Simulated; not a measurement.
`C[SiH2]C#N` + HCl → `N#C[SiH2]Cl` + CH₄ at 298.15 K and 1 bar (ligand exchange at the Si–C bond).

Isolated molecules relaxed with PBE0-D4/def2-TZVP; ΔE leaves out vibrations. CCSD(T)/CBS is the MP2 limit (def2-TZVPP, def2-QZVPP) plus CCSD(T) − MP2 in def2-TZVPP, frozen cores. This one scheme is used for every species.

```tsv
species	CCSD(T)/CBS energy (Eh)	H − E (kJ/mol)	S (J/(mol·K))
`C[SiH2]C#N`	-422.89500	181.0	312.3
HCl	-460.38127	26.6	186.8
`N#C[SiH2]Cl`	-842.84721	87.3	307.3
CH₄	-40.46206	127.4	186.2
```

H − E and S are ideal-gas, rigid-rotor, harmonic terms from PBE0-D4/def2-TZVP. 1 Eh = 2625.50 kJ/mol, R = 8.31446 J/(mol·K).

By hand: ΔE, ΔH, ΔS and ΔG.

ΔE = (-842.84721) + (-40.46206) − (-422.89500) − (-460.38127) = -0.03300 Eh = -86.6 kJ/mol. Δ(H − E) = 87.3 + 127.4 − 181.0 − 26.6 = 7.1, so ΔH = -79.5 kJ/mol. ΔS = 307.3 + 186.2 − 312.3 − 186.8 = -5.6 J/(mol·K). ΔG = -79.5 − 298.15 × (-5.6)/1000 = -77.8 kJ/mol.

By hand: the equilibrium constant, and the temperature at which ΔG would vanish if ΔH and ΔS stayed fixed.

log₁₀ K = −ΔG/(RT ln 10) = 13.6. ΔG = 0 at ΔH/ΔS = 14196 K, far beyond where these terms or the molecules hold.

The number of gas molecules stays the same, so ΔS is small and ΔH decides. A doubt of 5 kJ/mol in ΔE shifts log₁₀ K by 0.9 here. These are equilibria of isolated gas molecules and say nothing of rates. Largest T1 diagnostic: 0.012 (customary marks: 0.02 for closed shells, 0.045 for open ones).

Wall-clock times of runs on species here (2 to 9 atoms): PBE0-D4/def2-TZVPP single point (4 runs), 0.2 to 2.2 s each; CCSD(T)/def2-QZVPP single point (2 runs), 0.95 to 4.8 s each; PBE0-D4/def2-TZVP relaxation (4 runs), 0.65 to 15 s each; PBE0-D4/def2-TZVP vibrational analysis (4 runs), 1.5 to 89 s each. They ran on 2 threads of AMD EPYC 7R13 (where recorded). Some hosts were shared with other jobs. The program was a development build.
